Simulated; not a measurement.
Reactions of C$_{3}$H$_{7}$ClSi, SMILES `C[SiH]1CC1Cl`.

Isolated molecules relaxed with PBE0-D4/def2-TZVP; ΔE leaves out vibrations. CCSD(T)/CBS adds triple-zeta CCSD(T) − MP2 to the extrapolated MP2 energy (def2 sets, frozen cores). This one scheme is used for every species, atoms too. Functionals use def2-TZVPP. B3LYP here is the variant with VWN-RPA as its local correlation; programs differ in this. Open shells (•) are unrestricted, without spin–orbit coupling. Spin–orbit coupling would lower the free atoms: a little for C, Cl, Si. Each species was taken in one conformer, which may not be the lowest.

| reaction | PBE0-D4 (kcal/mol) | B3LYP-D4 (kcal/mol) |
| --- | --- | --- |
| `C[Si@H]1C[C@H]1Cl` + H–F → `F[Si@H]1C[C@@H]1Cl` + CH₄ | -27.4 | -30.7 |
| `C[Si@H]1C[C@H]1Cl` + `B1[NH][AlH][SiH2]1` → `C[N]1B[SiH2][AlH]1` + `ClC1C[SiH2]1` | 18.6 | 18.0 |
| `C[Si@H]1C[C@H]1Cl` → `ClC1C[SiH2]1` + `[CH2]` (triplet) | 115.2 | 113.7 |
| `C[Si@H]1C[C@H]1Cl` → 3 C• + Cl• + 7 H• + Si• | 1056.6 | 1046.1 |
| `C[Si@H]1C[C@H]1Cl` + H–F → `C[Si@H]1C[C@H]1F` + HCl | 8.2 | 6.9 |
| `C[Si@H]1C[C@H]1Cl` + `[F][Al]([SiH3])[SH]` → `C[S][Al]([F])[SiH3]` + `ClC1C[SiH2]1` | 16.3 | 15.9 |
| `C[Si@H]1C[C@H]1Cl` + H₂ → `ClC1C[SiH2]1` + CH₄ | -4.8 | -5.4 |

(1) Give the CCSD(T)/CBS values in the same order. (An estimate is asked.)

Largest T1 diagnostic: 0.015, for `B1[NH][AlH][SiH2]1`.

Answers

(1) The program gave: -28.7, 18.8, 115.5, 1047.8, 10.0, 16.4, -4.7 kcal/mol.

Wall-clock times of runs on species here (2 to 12 atoms): PBE0-D4/def2-TZVPP single point (13 runs), 0.05 to 4 s each; PBE0-D4/def2-TZVP vibrational analysis (9 runs), 0.15 s to 3 min each; PBE0-D4/def2-TZVP relaxation (13 runs), 0.15 s to 1.7 min each; CCSD(T)/def2-TZVPP single point (13 runs), 0.1 s to 3.3 min each. They ran on 2 to 4 threads of various AMD EPYC, Arm Neoverse and Intel Xeon processors (where recorded). Some hosts were shared, and the program was a development build.
